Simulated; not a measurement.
Input (CCSD(T)/def2-TZVPP):

Input:
```yaml
crystal:
  periodic: [false, false, false]
  atoms:
    - {symbol: Ga, position_ang: [1.26005344, 0.41450614, 0.33433270]}
    - {symbol: I, position_ang: [-0.56240755, 1.59728327, -1.49759632]}
    - {symbol: I, position_ang: [-0.17460484, -1.83973025, 1.30204323]}
basis:
  gaussian:
    orbitals: def2-TZVPP
total_charge: -1
magnetization: {spin_polarized: false}
correlation: {method: ccsd_t, electrons: outside_noble_gas}
```

Output:

```
Functional definition: HF
integrals: 0.35 GiB planned
1279 factors; integrals over basis functions are off by at most 6.0e-4 eV
mean field: 0.90 GiB planned
mean field evaluation 1: about -68483.8773 eV, gradient 1.2e1 eV
mean field evaluation 2: about -68483.9208 eV, gradient 1.2e1 eV
mean field evaluation 4: about -68484.4565 eV, gradient 1.3e0 eV
mean field evaluation 8: about -68484.4762 eV, gradient 8.9e-2 eV
mean field evaluation 16: about -68484.2532 eV, gradient 1.0e1 eV
mean field -68484.47626561 eV, -2516.7580823158 hartree, gradient 7.1e-6 eV, S^2 0.000000; 0 other end points of the search recorded, 0 dependent functions left out
32 core orbitals not correlated
reference -68484.47626561 eV, -2516.7580823158 hartree; 9, 9 occupied and 107, 107 virtual orbitals, 1279 factors
second order -9.24993721 eV of doubles, -0.00000000 eV of singles
coupled cluster: 0.55 GiB planned
cycle   1  -9.89450561 eV  change   -6.4e-1 eV  update   8.1e-2
cycle   2  -10.15170620 eV  change   -2.6e-1 eV  update   2.6e-2
cycle   3  -10.19699302 eV  change   -4.5e-2 eV  update   1.3e-2
cycle   4  -10.19057879 eV  change    6.4e-3 eV  update   3.5e-3
cycle   5  -10.18962156 eV  change    9.6e-4 eV  update   1.1e-3
cycle   6  -10.18969115 eV  change   -7.0e-5 eV  update   3.7e-4
cycle   7  -10.18967475 eV  change    1.6e-5 eV  update   1.4e-4
cycle   8  -10.18970063 eV  change   -2.6e-5 eV  update   5.5e-5
cycle   9  -10.18969193 eV  change    8.7e-6 eV  update   1.9e-5
perturbative correction -0.45044791 eV, -0.0165536554 hartree
Total energy: -68495.11640545 eV, -2517.1491002429 hartree
```
